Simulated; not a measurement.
A set of 12 reactions (isomerisation), with CCSD(T)/CBS values in kJ/mol:

```
                                        reaction      ΔE
`F[C@@H]1[O][Ge@H]1[SiH3]` → `F[Si]1([GeH3])CO1`  -252.1
            `C=C=C([SiH3])Cl` → `ClCC1=C[SiH2]1`     7.6
           `C[SiH2]N[SiH2]F` → `F[SiH2]NC[SiH3]`   160.3
                           `CC1=NC1` → `CN1C=C1`   190.7
                      `C[SiH](S)S` → `[SiH3]SCS`   177.7
         `CN1[SiH2][SiH2]1` → `[SiH3]C1N[SiH2]1`    63.2
           `C[C@H]1C[Si@H]1Cl` → `C[Si]1(Cl)CC1`   -48.8
                      `C=C(O)C=N` → `CC1=C(O)N1`   251.0
        `O[SiH]1CS[SiH2]1` → `SC1O[SiH2][SiH2]1`   187.1
                     `C#CCC(=O)O` → `OC=C=C1CO1`   219.5
                         `C=CC(F)S` → `CC(=S)CF`   -16.9
                   `C#CCC(=O)O` → `C=C1CC(=O)O1`   -26.0
```

Gas-phase electronic energies from the program, PBE0-D4/def2-TZVP geometries. CBS: MP2 limit from def2 TZ/QZ plus the TZ coupled-cluster correction, frozen cores. DFT in def2-TZVPP. B3LYP here is the variant with VWN-RPA as its local correlation; programs differ in this. For Ge outer-core shells are correlated without core-valence functions, which leaves a few kJ/mol of doubt a bond. Scalar relativity is left out up to krypton. Each species was taken in one conformer, which may not be the lowest.

Give the mean, mean absolute and largest difference (level minus CCSD(T)/CBS, kJ/mol) for: PBE-D4, B3LYP-D4, ωB97X-V, B2PLYP, PBE, PBE0, B3LYP, HF/def2-TZVPP, SCS-MP2/def2-TZVPP, CCSD/def2-TZVPP, CCSD(T)/def2-TZVPP, SCS-MP2/def2-QZVPP, MP2/CBS(def2), CCSD/CBS(def2). (Estimate.)

The program gave:
```json
{"level": "PBE-D4", "mean": "-6.7", "mean absolute": "14.2", "largest": "-48.8"}
{"level": "B3LYP-D4", "mean": "-0.4", "mean absolute": "7.9", "largest": "-18.9"}
{"level": "ωB97X-V", "mean": "-4.7", "mean absolute": "7.1", "largest": "-21.6"}
{"level": "B2PLYP", "mean": "0.9", "mean absolute": "3.9", "largest": "9.9"}
{"level": "PBE", "mean": "-6.6", "mean absolute": "14.4", "largest": "-50.2"}
{"level": "PBE0", "mean": "-5.0", "mean absolute": "10.4", "largest": "-33.4"}
{"level": "B3LYP", "mean": "-0.1", "mean absolute": "7.8", "largest": "-21.2"}
{"level": "HF/def2-TZVPP", "mean": "8.2", "mean absolute": "12.2", "largest": "36.1"}
{"level": "SCS-MP2/def2-TZVPP", "mean": "0.9", "mean absolute": "3.5", "largest": "10.8"}
{"level": "CCSD/def2-TZVPP", "mean": "1.1", "mean absolute": "3.2", "largest": "8.0"}
{"level": "CCSD(T)/def2-TZVPP", "mean": "0.2", "mean absolute": "2.6", "largest": "-6.4"}
{"level": "SCS-MP2/def2-QZVPP", "mean": "0.7", "mean absolute": "3.7", "largest": "10.3"}
{"level": "MP2/CBS(def2)", "mean": "0.3", "mean absolute": "6.4", "largest": "10.1"}
{"level": "CCSD/CBS(def2)", "mean": "0.9", "mean absolute": "2.5", "largest": "-7.8"}
```

The largest T1 diagnostic in the set is 0.016, for `F[C@@H]1[O][Ge@H]1[SiH3]` (customary mark 0.02).

CCSD(T)/CBS is a level of theory with its own doubt, and the functionals carry their triple-zeta basis error, so these figures describe this set and don't rank the functionals.

Wall times of runs on species here (9 to 13 atoms): PBE-D4/def2-TZVPP single point (23 runs), 1.2 to 4.8 s each; PBE0-D4/def2-TZVPP single point (23 runs), 1.2 to 7 s each; wB97X-V/def2-TZVPP single point (23 runs), 3.2 to 16 s each; MP2/def2-QZVPP single point (23 runs), 9.5 to 48 s each; PBE0-D4/def2-TZVP vibrational analysis (12 runs), 64 s to 4 min each; CCSD(T)/def2-TZVPP single point (23 runs), 46 s to 8.6 min each. They ran on 2 to 4 threads of various AMD EPYC, Arm Neoverse and Intel Xeon processors (where recorded). Some hosts were shared with other jobs. The program was a development build.
